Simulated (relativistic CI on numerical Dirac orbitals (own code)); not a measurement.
## Slater and spin-orbit integrals, Hs63+

These numbers are calculated, not measured: Dirac-Coulomb-Breit CI, KLI orbitals optimised for each configuration, model QED (radiative potential, 1s self-energy scaled to tabulated hydrogen-like ionisation energies), unscaled Slater integrals (own radial code, finite nucleus).

Slater integrals F^k, G^k are unscaled and averaged over j, outside the closed core [Ar] 3d10; ζ comes from projecting the Hamiltonian with its Breit term on Σ l·s of the shell.

- 4s2 4p6 4d9: ζ(4d) = 404420 cm⁻¹; <r>(4d) = 0.2515, <r^2>(4d) = 0.07254 (bohr units).
- 4s2 4p6 4d8 4f: F^2(4d,4d) = 394140, F^4(4d,4d) = 268260, ζ(4d) = 404090, F^2(4d,4f) = 399470, F^4(4d,4f) = 258360, G^1(4d,4f) = 383710, G^3(4d,4f) = 271950, G^5(4d,4f) = 202080, ζ(4f) = 90147 cm⁻¹; <r>(4d) = 0.2516, <r^2>(4d) = 0.07262, <r>(4f) = 0.2302, <r^2>(4f) = 0.05981 (bohr units).
- 4s2 4p5 4d10: ζ(4p) = 3.7713e+06 cm⁻¹; <r>(4p) = 0.248, <r^2>(4p) = 0.07024 (bohr units).

Q: Give the Racah parameters of the d shell in 4s2 4p6 4d8 4f.

A: B = F²/49 − 5F⁴/441 = 5002 cm⁻¹ and C = 35F⁴/441 = 21290 cm⁻¹.

Averages of the first 10 configurations, taken without configuration mixing, which lowers the lowest level and can move excited configurations by several eV; other configurations of the list can lie among them:

```json
{"Configuration": "4s2 4p6 4d9", "Parity": "even", "States": "10", "Average energy above the lowest level (eV)": "52.3"}
{"Configuration": "4s2 4p6 4d8 4f", "Parity": "odd", "States": "630", "Average energy above the lowest level (eV)": "494.9"}
{"Configuration": "4s2 4p5 4d10", "Parity": "odd", "States": "6", "Average energy above the lowest level (eV)": "701.8"}
{"Configuration": "4s2 4p5 4d9 4f", "Parity": "even", "States": "840", "Average energy above the lowest level (eV)": "1140.4"}
{"Configuration": "4s 4p6 4d10", "Parity": "even", "States": "2", "Average energy above the lowest level (eV)": "1395.3"}
{"Configuration": "4s 4p6 4d9 4f", "Parity": "odd", "States": "280", "Average energy above the lowest level (eV)": "1833.9"}
{"Configuration": "4s2 4p6 4d8 5s", "Parity": "even", "States": "90", "Average energy above the lowest level (eV)": "1271.5"}
{"Configuration": "4s2 4p6 4d7 4f 5s", "Parity": "odd", "States": "3360", "Average energy above the lowest level (eV)": "1713.1"}
{"Configuration": "4s2 4p6 4d8 5p", "Parity": "odd", "States": "270", "Average energy above the lowest level (eV)": "1574.7"}
{"Configuration": "4s2 4p6 4d8 5d", "Parity": "even", "States": "450", "Average energy above the lowest level (eV)": "1862.1"}
```

Cost: the run behind this needed 2.2 s of wall time on one thread of AMD EPYC 7R43 (Zen 3). The host was shared, so the time is rough.
